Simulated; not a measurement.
Species: Re V. Configuration: [Xe] 4f14 5d3 (the NIST ground configuration).

Calculated with a radial shooting solver on a logarithmic mesh with Libxc functionals: scalar-relativistic Kohn-Sham, B86b exchange with PBE correlation, spin-polarised, spherical densities, finite nucleus; open shells are filled with parallel spins first (spin-orbit coupling, left out, can overturn this in heavy ions); Fermi nuclear charge, rms radius 5.3698 fm.

Energy parts (hartree):
| part | energy |
|---|---|
| total | -16687.3733 |
| kinetic | 18434.1718 |
| electron-nucleus | -41184.3276 |
| Hartree | 6393.1202 |
| exchange-correlation | -330.3378 |

Orbitals (lengths in bohr, moments of r in powers of bohr; <r^-3> diverges for s and p1/2; r(90%) holds 90 % of the orbital's charge):
| orbital | occ. | eigenvalue (hartree) | <r> | r(90%) | <r^-3> |
|---|---|---|---|---|---|
| 1s down | 1 | -2634.469 | 0.01804 | 0.0329 | - |
| 1s up | 1 | -2634.469 | 0.01804 | 0.0329 | - |
| 2s up | 1 | -458.1628 | 0.07622 | 0.118 | - |
| 2s down | 1 | -458.1557 | 0.07622 | 0.118 | - |
| 2p up | 3 | -400.1363 | 0.06834 | 0.111 | 20800 |
| 2p down | 3 | -400.1307 | 0.06834 | 0.111 | 20800 |
| 3s up | 1 | -107.3404 | 0.1974 | 0.289 | - |
| 3s down | 1 | -107.3384 | 0.1974 | 0.289 | - |
| 3p up | 3 | -90.22163 | 0.1979 | 0.296 | 4664 |
| 3p down | 3 | -90.21932 | 0.1979 | 0.296 | 4664 |
| 3d up | 5 | -70.79015 | 0.1792 | 0.278 | 595.4 |
| 3d down | 5 | -70.78546 | 0.1792 | 0.278 | 595.4 |
| 4s up | 1 | -23.70540 | 0.4406 | 0.632 | - |
| 4s down | 1 | -23.69905 | 0.4406 | 0.632 | - |
| 4p up | 3 | -18.08830 | 0.4685 | 0.681 | 1091 |
| 4p down | 3 | -18.08244 | 0.4685 | 0.680 | 1090 |
| 4d up | 5 | -11.03310 | 0.5000 | 0.749 | 119.7 |
| 4d down | 5 | -11.02613 | 0.4998 | 0.748 | 119.7 |
| 5s up | 1 | -4.78478 | 1.031 | 1.48 | - |
| 5s down | 1 | -4.72212 | 1.025 | 1.47 | - |
| 5p up | 3 | -3.36672 | 1.188 | 1.72 | 167.4 |
| 5p down | 3 | -3.28568 | 1.180 | 1.71 | 171.5 |
| 4f up | 7 | -3.20362 | 0.5799 | 0.954 | 20.97 |
| 4f down | 7 | -3.18980 | 0.5765 | 0.946 | 21.09 |
| 5d up | 3 | -1.72665 | 1.593 | 2.38 | 11.11 |
| 5d down | 0 | -1.62858 | 1.596 | 2.39 | 11.26 |
| 6s up | 0 | -1.48270 | 2.370 | 3.35 | - |
| 6s down | 0 | -1.40355 | 2.391 | 3.38 | - |
| 6p up | 0 | -1.13853 | 2.797 | 3.96 | 31.34 |
| 5f up | 0 | -0.66502 | 3.219 | 4.80 | 0.4934 |

The highest occupied level is 5d up at -46.985 eV. The density falls to 0.001 e/bohr^3 at r = 3.17 bohr. The electron density at the nucleus is 1.649e+06 e/bohr^3 (large components only). Summed over all electrons, <r^2> = 31.97 bohr^2, which gives a Langevin (diamagnetic) susceptibility term of -25.3 x 10^-6 cm^3/mol. The spin density at the nucleus is -18.14 e/bohr^3 (1s -0.09, 2s -1.49, 3s 0.17, 4s 1.68, 5s -18.40).

Cost: the run behind this needed 0.34 s on one thread (processor not recorded).
